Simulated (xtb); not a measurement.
xtb input (GFN2-xTB):

```bash
xtb mol.xyz --gfn 2 --sp --chrg 0 --uhf 1
```
mol.xyz:
```
13

C      2.10984484     0.16628112     0.14949683
C      0.63852573    -0.04411806     0.03846399
C     -0.02881479    -1.20903157    -0.08867424
C     -1.44441418    -0.89031559    -0.15808940
C     -1.71001830     0.40865219    -0.08215450
C     -0.36051419     1.09045978     0.05477822
H      2.36982913     0.67055482     1.08515129
H      2.64775156    -0.78133483     0.11653907
H      2.48383337     0.79608274    -0.66340880
H      0.40119717    -2.19834179    -0.13165982
H     -2.65799885     0.92113158    -0.10717127
H     -0.29320813     1.66732637     0.98420396
H     -0.17905891     1.79301393    -0.76657982
```

End of the output:

```
         :::::::::::::::::::::::::::::::::::::::::::::::::::::
         ::                     SUMMARY                     ::
         :::::::::::::::::::::::::::::::::::::::::::::::::::::
         :: total energy             -16.268944732114 Eh    ::
         :: gradient norm              0.018555553075 Eh/a0 ::
         :: HOMO-LUMO gap              2.505611598495 eV    ::
         ::.................................................::
         :: SCC energy               -16.550814689444 Eh    ::
         :: -> isotropic ES            0.002597638540 Eh    ::
         :: -> anisotropic ES          0.003632455726 Eh    ::
         :: -> anisotropic XC          0.011374735515 Eh    ::
         :: -> dispersion             -0.007932021765 Eh    ::
         :: repulsion energy           0.281869957329 Eh    ::
         :: add. restraining           0.000000000000 Eh    ::
         :: total charge               0.000000000000 e     ::
         :::::::::::::::::::::::::::::::::::::::::::::::::::::

           -------------------------------------------------
          |                Property Printout                |
           -------------------------------------------------

    * Orbital Energies and Occupations

         #    Occupation            Energy/Eh            Energy/eV
      -------------------------------------------------------------
         1        2.0000           -0.6418731             -17.4663
       ...           ...                  ...                  ...
         4        2.0000           -0.5799299             -15.7807
         5        2.0000           -0.5368429             -14.6082
         6        2.0000           -0.5321623             -14.4809
         7        2.0000           -0.5094472             -13.8628
         8        2.0000           -0.5010956             -13.6355
         9        2.0000           -0.4808883             -13.0856
        10        2.0000           -0.4788869             -13.0312
        11        2.0000           -0.4534529             -12.3391
        12        2.0000           -0.4415494             -12.0152
        13        2.0000           -0.4378924             -11.9157
        14        2.0000           -0.4187033             -11.3935
        15        2.0000           -0.3654435              -9.9442
        16        1.0000           -0.3212504              -8.7417 (HOMO)
        17                         -0.2291709              -6.2361 (LUMO)
        18                         -0.1355474              -3.6884
        19                          0.0711011               1.9348
        20                          0.1068333               2.9071
        21                          0.1224594               3.3323
        22                          0.1642972               4.4708
        23                          0.1734354               4.7194
        24                          0.1923880               5.2351
        25                          0.2007651               5.4631
        26                          0.2201736               5.9912
        27                          0.2201986               5.9919
       ...                                ...                  ...
        31                          0.6716986              18.2778
      -------------------------------------------------------------
                  HL-Gap            0.0920795 Eh            2.5056 eV
             Fermi-level           -0.3092788 Eh           -8.4159 eV

     #   Z          covCN         q      C6AA      α(0)
     1   6 C        3.752    -0.104    22.546     6.771
     2   6 C        3.037     0.003    27.933     8.669
     3   6 C        2.965    -0.040    28.987     8.831
     4   6 C        2.121    -0.075    32.842     9.261
     5   6 C        2.938    -0.046    29.140     8.853
     6   6 C        3.916    -0.055    21.504     6.591
     7   1 H        0.924     0.045     2.389     2.417
     8   1 H        0.925     0.044     2.392     2.419
     9   1 H        0.924     0.045     2.389     2.417
    10   1 H        0.926     0.032     2.552     2.498
    11   1 H        0.926     0.034     2.537     2.491
    12   1 H        0.924     0.059     2.212     2.326
    13   1 H        0.924     0.059     2.212     2.326

 Mol. C6AA /au·bohr⁶  :       1758.721238
 Mol. C8AA /au·bohr⁸  :      42031.691974
 Mol. α(0) /au        :         65.869721

Wiberg/Mayer (AO) data.
largest (>0.10) Wiberg bond orders for each atom

 ---------------------------------------------------------------------------
     #   Z sym  total        # sym  WBO       # sym  WBO       # sym  WBO
 ---------------------------------------------------------------------------
     1   6 C    3.997 --     2 C    1.033     8 H    0.983     7 H    0.969
                             9 H    0.969
     2   6 C    3.982 --     3 C    1.747     1 C    1.033     6 C    1.017
                             5 C    0.120
     3   6 C    3.984 --     2 C    1.747     4 C    1.149    10 H    0.970
     4   6 C    3.203 --     5 C    1.867     3 C    1.149
     5   6 C    3.976 --     4 C    1.867    11 H    0.970     6 C    0.969
                             2 C    0.120
     6   6 C    3.991 --     2 C    1.017     5 C    0.969    12 H    0.939
                            13 H    0.939
     7   1 H    0.998 --     1 C    0.969
     8   1 H    0.998 --     1 C    0.983
     9   1 H    0.998 --     1 C    0.969
    10   1 H    0.999 --     3 C    0.970
    11   1 H    0.999 --     5 C    0.970
    12   1 H    0.997 --     6 C    0.939
    13   1 H    0.997 --     6 C    0.939
 ---------------------------------------------------------------------------

Topologies differ in total number of bonds
Writing topology from bond orders to xtbtopo.mol

molecular dipole:
                 x           y           z       tot (Debye)
 q only:        0.416       0.402       0.056
   full:        0.555       0.599       0.079       2.085
molecular quadrupole (traceless):
                xx          xy          yy          xz          yz          zz
 q only:        0.130      -0.917       0.630      -0.008       0.040      -0.759
  q+dip:       -0.228      -2.338       2.524      -0.032       0.194      -2.297
   full:       -0.384      -1.927       1.370      -0.099       0.043      -0.986

           -------------------------------------------------
Note: The following floating-point exceptions are signalling: IEEE_UNDERFLOW_FLAG IEEE_DENORMAL
normal termination of xtb
          | TOTAL ENERGY              -16.268944732114 Eh   |
          | GRADIENT NORM               0.018555553075 Eh/α |
          | HOMO-LUMO GAP               2.505611598495 eV   |
           -------------------------------------------------

------------------------------------------------------------------------
------------------------------------------------------------------------
 total:
 SCF:
```
